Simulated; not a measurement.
C2H6O2, charge +1, doublet, geometry from GFN2-xTB (a state made from the parent by changing its charge; the spin is typed, not shown lowest). Base run: CAM-B3LYP/def2-SVP.

The input:
Input:
```yaml
crystal:
  periodic: [false, false, false]
  atoms:
    - {symbol: O, position_ang: [1.25431515, -0.28807363, 0.47898233]}
    - {symbol: C, position_ang: [0.64901850, 0.65692133, -0.31971060]}
    - {symbol: C, position_ang: [-0.83732322, 0.33299899, -0.41881992]}
    - {symbol: O, position_ang: [-1.23504199, -0.76109848, 0.26406074]}
    - {symbol: H, position_ang: [2.20557599, -0.14585560, 0.58824908]}
    - {symbol: H, position_ang: [0.79090590, 1.68297447, 0.07548486]}
    - {symbol: H, position_ang: [1.10066030, 0.69215706, -1.33157751]}
    - {symbol: H, position_ang: [-1.46545157, 1.19793153, -0.09913407]}
    - {symbol: H, position_ang: [-1.16124329, 0.22485462, -1.48100312]}
    - {symbol: H, position_ang: [-0.49480433, -1.19820709, 0.73481933]}
basis:
  gaussian:
    orbitals: def2-SVP
hamiltonian:
  xc: cam_b3lyp
total_charge: 1
magnetization: {spin_polarized: true, initial_magnetization: 1}
```

Variants of this job, named by their change:

| change | ΔE vs base (mEh) |
|---|---|
| base | 0.000 |
| fitting.mean_field = cc-pVTZ-JKFIT | -0.084 |
| fitting.mean_field = def2-universal-JKFIT | -0.050 |
| final_grid = 4, 8, 17 | 0.244 |
| lower_state_search = off | 0.000 |
| point_charge = charge:1.0 position_ang:0.563, 3.4866, 3.9878 | 95.126 |
| final_grid = 6, 12, 29 | 0.003 |
| point_charge = charge:-1.0 position_ang:5.1265, 0.004, -1.6967 | -109.0 |
| forces = on | -0.004 |
| lower_state_search = light | 0.000 |
| final_grid = 14, 28, 59 | 0.000 |
